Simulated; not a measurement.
The numbers below are computed, except where a source is named.
Ho3+, 64 electrons, occupied as [Xe] 4f9.75 5d0.25 (fractional occupations, a model configuration). Level of theory: Dirac Kohn-Sham, BLYP, spin-unpolarised, spherical densities, finite nucleus; open shells fill j = l - 1/2 first; Fermi nuclear charge, rms radius 5.2022 fm (a radial shooting solver on a logarithmic mesh with Libxc functionals).

Radial electron density D(r) = 4 pi r^2 rho(r):

```
   r/bohr * D(r) (the largest magnitude, 119, reaches the edge; | marks zero)
 0.001361 |   *
 0.001584 |    *
  0.00183 |     *
  0.00213 |       *
  0.00248 |        *
 0.002864 |          *
 0.003334 |             *
 0.003882 |                *
 0.004519 |                   *
 0.005219 |                       *
 0.006075 |                           *
 0.007073 |                               *
 0.008168 |                                  *
 0.009509 |                                     *
  0.01107 |                                        *
  0.01289 |                                         *
  0.01488 |                                          *
  0.01733 |                                         *
  0.02017 |                                       *
   0.0233 |                                      *
  0.02712 |                                     *
  0.03157 |                                     *
  0.03675 |                                        *
  0.04245 |                                            *
  0.04941 |                                                 *
  0.05753 |                                                     *
  0.06644 |                                                      *
  0.07734 |                                                   *
  0.09004 |                                              *
   0.1048 |                                          *
   0.1211 |                                         *
   0.1409 |                                            *
   0.1641 |                                                *
   0.1895 |                                                *
   0.2206 |                                          *
   0.2568 |                                *
   0.2989 |                        *
   0.3452 |                     *
   0.4019 |                       *
   0.4679 |                         *
   0.5404 |                        *
   0.6291 |                   *
   0.7323 |              *
   0.8526 |         *
   0.9846 |       *
    1.146 |     *
    1.334 |    *
    1.541 |  *
    1.794 | *
    2.089 |*
    2.431 *
    2.808 *
    3.269 *
    3.806 *
    4.395 *
    5.117 *
    5.957 *
```

D(r) has 4 maxima, at r = 0.0144, 0.0638, 0.178, 0.483 bohr, and minima at 0.0278, 0.116, 0.345 bohr, inside which lie 2.02, 11.16, 29.53 electrons.

The run behind this took 0.17 s of wall time on one thread of Arm Neoverse V2. The host was shared with other jobs.
